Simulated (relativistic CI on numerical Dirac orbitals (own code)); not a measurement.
Sg LXXIX: sensitivity of the levels to the model

Base calculation: Dirac-Coulomb-Breit CI, separate exchange-only KLI orbitals for each configuration, model QED, unscaled Slater integrals.

CI space (outside the closed core [Ne]): 3s²3p⁶3d¹⁰, 3s²3p⁶3d⁹4s, 3s²3p⁶3d⁹4p, 3s²3p⁶3d⁹4d, 3s²3p⁵3d¹⁰4s, 3s²3p⁶3d⁹4f, 3s²3p⁶3d⁸4s², 3s²3p⁵3d¹⁰4p, 3s²3p⁶3d⁸4s4p, 3s²3p⁵3d¹⁰4d, 3s²3p⁶3d⁸4s4d, 3s²3p⁶3d⁹5s, 3s²3p⁶3d⁸4p², 3s²3p⁵3d⁹4s², 3s²3p⁵3d¹⁰4f, 3s²3p⁶3d⁹5p, 3s3p⁶3d¹⁰4s, 3s²3p⁶3d⁸4p4d, 3s²3p⁶3d⁹5d, 3s²3p⁵3d⁹4s4p, 3s²3p⁶3d⁹5f, 3s²3p⁶3d⁹5g, 3s²3p⁶3d⁸4d², 3s3p⁶3d¹⁰4p, 3s²3p⁵3d⁹4s4d, 3s²3p⁵3d⁹4p², 3s²3p⁴3d¹⁰4s², 3s²3p⁶3d⁹6s, 3s3p⁶3d⁹4s², 3s²3p⁵3d¹⁰5s, 3s²3p⁵3d⁹4p4d, 3s²3p⁶3d⁹6p, 3s3p⁶3d¹⁰4d, 3s²3p⁶3d⁹6d, 3s²3p⁴3d¹⁰4s4p, 3s²3p⁵3d¹⁰5p. Levels of other configurations are missing.

Variants: (1) configuration mixing switched off. Shifts of the energy above 3s²3p⁶3d¹⁰ ¹S0, in eV, for the lowest level and the first level of each name with at least 55 % of one term (blank where a level changes its place among those of its configuration and J or its character, or is not in the variant):

```tsv
Level	Base	Δ(1)
3s²3p⁶3d¹⁰ ¹S0	0.00	0.00
3s²3p⁶3d⁹4s ³D3	3597.75	-1.20
3s²3p⁶3d⁹4s ¹D2	3601.31	-1.14
3s²3p⁶3d⁹4s ³D1	3965.82	-1.36
3s²3p⁶3d⁹4s ³D2	3967.67	-1.45
3s²3p⁶3d⁹4p ³F°2	4152.48	-1.55
3s²3p⁶3d⁹4p ³F°4	4504.12	-1.47
3s²3p⁶3d⁹4p ¹P°1	4506.60	+2.30
3s²3p⁶3d⁹4p ³D°3	4512.89	-1.65
3s²3p⁵3d¹⁰4s ³P°2	4601.36	-4.65
3s²3p⁵3d¹⁰4s ¹P°1	4608.11	-4.95
3s²3p⁶3d⁹4p ³P°0	4867.82	-1.38
3s²3p⁶3d⁹4d ¹P1	4892.95	-0.92
3s²3p⁶3d⁹4d ³G5	4895.43	-1.64
3s²3p⁶3d⁹4d ³D3	4902.74	-1.48
3s²3p⁶3d⁹4d ³F4	4905.78	-1.70
3s²3p⁶3d⁹4d ³P0	4950.23	+0.74
3s²3p⁶3d⁹4d ³G3	5127.93	-1.79
3s²3p⁶3d⁹4d ³F2	5138.44	-1.86
3s²3p⁶3d⁹4f ³P°0	5144.51	-1.71
3s²3p⁶3d⁹4f ³P°1	5151.07	-1.89
3s²3p⁶3d⁹4d ¹S0	5185.01	+6.49
```

At this charge energies of transitions that change n are usually good to better than 1 %, and those within a shell (Δn = 0) to a few per cent.

Ionisation energy from the two ground configurations alone: base 10675.9 eV. The NIST ASD value (theoretical) is 10680 eV.

LS names give the leading component of a level, which can be under half, so a name can repeat, a term be missing and a line seem to break the LS rules.

Cost: of two timed runs behind this, the shorter took 2.9 s of wall time and the longer 3 s, on one thread (processor not recorded).
